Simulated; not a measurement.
`[AlH2][O]/C=N\[SiH3]` + `O=C[SiH](O)Cl` → `O=C[SiH](Cl)O[SiH3]` + `N=C[O][AlH2]`  (ligand exchange at the Si–N bond)

Program: an electronic-structure code. Geometries: PBE0-D4/def2-TZVP. ΔE: electronic, gas phase. CCSD(T)/CBS is the MP2 limit (def2-TZVPP, def2-QZVPP) plus CCSD(T) − MP2 in def2-TZVPP, frozen cores. DFT in def2-TZVPP. B3LYP here is the variant with VWN-RPA as its local correlation; programs differ in this. One conformer a species, not always the lowest.

```
             level  ΔE (kJ/mol)  difference from CCSD(T)/CBS
            PBE-D4        -46.8                         12.5
         r2SCAN-D4        -53.4                          5.9
           PBE0-D4        -51.3                          8.0
          B3LYP-D4        -58.1                          1.2
           ωB97X-V        -57.3                          2.0
           ωB97M-V        -56.2                          3.1
            B2PLYP        -56.6                          2.7
               PBE        -45.0                         14.3
            r2SCAN        -52.9                          6.4
              PBE0        -49.6                          9.7
             B3LYP        -55.1                          4.2
     HF/def2-TZVPP        -68.9                         -9.6
    MP2/def2-TZVPP        -56.2                          3.1
SCS-MP2/def2-TZVPP        -60.3                         -1.0
   CCSD/def2-TZVPP        -61.6                         -2.3
CCSD(T)/def2-TZVPP        -59.1                          0.2
     HF/def2-QZVPP        -70.7                        -11.4
    MP2/def2-QZVPP        -56.9                          2.4
SCS-MP2/def2-QZVPP        -60.9                         -1.6
      HF/CBS(def2)        -71.0                        -11.7
     MP2/CBS(def2)        -56.3                          3.0
    CCSD/CBS(def2)        -61.7                         -2.4
       CCSD(T)/CBS        -59.3                            0
```

Largest T1 diagnostic among the species: 0.015.

In def2-TZVPP, CCSD(T) changes the Hartree–Fock value by +9.8 kJ/mol (the triples alone add +2.5 kJ/mol) and MP2 changes it by +12.7 kJ/mol. From PBE to PBE0 (25 % exact exchange), in def2-TZVPP and without D4, ΔE moves by −4.6 kJ/mol.

CCSD(T)/CBS has its own doubt, a few kJ/mol and more with outer-core shells, so smaller differences from it don't rank the levels.

Wall times of runs on species here (8 to 11 atoms): PBE-D4/def2-TZVPP single point (4 runs), 2.2 to 4.9 s each; r2SCAN-D4/def2-TZVPP single point (4 runs), 3.6 to 8.5 s each; B97M-V/def2-TZVPP single point (3 runs), 7 to 9 s each; wB97M-V/def2-TZVPP single point (4 runs), 8.5 to 20 s each; PBE0-D4/def2-TZVP relaxation (4 runs), 34 s to 1.9 min each; CCSD(T)/def2-TZVPP single point (4 runs), 52 s to 4 min each. They ran on 2 to 4 threads of various AMD EPYC, Arm Neoverse and Intel Xeon processors. The hosts were shared with other jobs. The program was a development build.
